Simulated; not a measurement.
Problem. Coulomb parameter of the 4d shell of neutral technetium in the model configuration [Kr] 4d5.5 5s1.5, as a second difference U = [E(n + 0.5) + E(n - 0.5) - 2 E(n)] / (0.5)^2 with all orbitals relaxed. "Bare": the charge of the atom changes with n. "Screened": the 5s shell takes up the change at fixed total charge, which measures U(4d,4d) + U(5s,5s) - 2 U(4d,5s). Calculated with a radial shooting solver on a logarithmic mesh with Libxc functionals: Dirac Kohn-Sham, LDA (Slater exchange, Perdew-Wang correlation), spin-unpolarised, spherical densities, finite nucleus; open shells are shared between the two j in proportion to 2j + 1; Fermi nuclear charge, rms radius 4.4112 fm. Estimate both.

Solution. U(bare) = 8.828 eV, U(screened by 5s) = 1.314 eV. The step up makes a negative ion, whose loosely bound charge lowers the bare value.

Run times: 5 timed runs behind this took 0.12 to 0.13 s of wall time each (median 0.13 s), on one thread (processor not recorded).
